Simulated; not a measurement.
Species: Ag4+. Configuration: [Kr] 4d7.

Method: Dirac Kohn-Sham, PBE, spin-unpolarised, spherical densities, point nucleus; open shells are shared between the two j in proportion to 2j + 1; computed with a radial shooting solver on a logarithmic mesh with Libxc functionals.

Energy parts (hartree):
total: -5312.91247
kinetic: 5560.62586
electron-nucleus: -12795.13009
Hartree: 2069.13478
exchange-correlation: -147.54303

Orbitals (lengths in bohr, moments of r in powers of bohr; <r^-3> diverges for s and p1/2):
orbital  occ.  eigenvalue (hartree)  <r^-3>      <r^4>     <r^2>      <r>  small-component weight
1s1/2       2             -932.4667       -  4.451e-06  0.001308  0.03111                2.96e-02
2s1/2       2             -139.0918       -  0.0007900   0.02140   0.1345                6.21e-03
2p1/2       2             -129.4040       -  0.0005147   0.01600   0.1141                6.22e-03
2p3/2       4             -122.9611    3495  0.0005933   0.01732   0.1192                5.97e-03
3s1/2       2             -27.23933       -    0.03696    0.1552   0.3682                1.75e-03
3p1/2       2             -23.38727       -    0.03661    0.1507   0.3599                1.69e-03
3p3/2       4             -22.24943   627.7    0.04101    0.1597   0.3708                1.62e-03
3d3/2       4             -15.43466   96.45    0.03713    0.1407   0.3435                1.51e-03
3d5/2       6             -15.20542   90.79    0.03849    0.1434   0.3470                1.49e-03
4s1/2       2              -5.55535       -      1.249    0.9170   0.9006                4.53e-04
4p1/2       2              -4.32495       -      1.683     1.046   0.9578                4.00e-04
4p3/2       4              -4.12920   108.2      1.886     1.107   0.9855                3.81e-04
4d3/2     2.8              -2.21690   11.45      4.754     1.664    1.192                2.62e-04
4d5/2     4.2              -2.19031   10.71      4.934     1.696    1.204                2.57e-04
5s1/2       0              -1.58084       -      40.29     5.320    2.183                9.66e-05
5p1/2       0              -1.27529       -      64.39     6.704    2.449                7.89e-05
5p3/2       0              -1.24501   16.90      69.99     6.999    2.503                7.64e-05

The highest occupied level is 4d5/2 at -59.601 eV. For comparison, the ionisation energy in NIST's Atomic Spectra Database is 65 eV (theoretical). In exact Kohn-Sham theory the highest level is minus the ionisation energy, but local and semilocal functionals leave it too shallow, through self-interaction and a potential that decays too fast; potentials with the right tail come closer. The density falls to 0.001 e/bohr^3 at r = 2.90 bohr. Summed over all electrons, <r^2> = 22.96 bohr^2, which gives a Langevin (diamagnetic) susceptibility term of -18.2 x 10^-6 cm^3/mol.

Beside tabulated values, note that spin-unpolarised runs miss the spin-polarisation part of the exchange energy of open shells.

Run time: the run behind this needed 0.13 s (wall time) on one thread (processor not recorded).
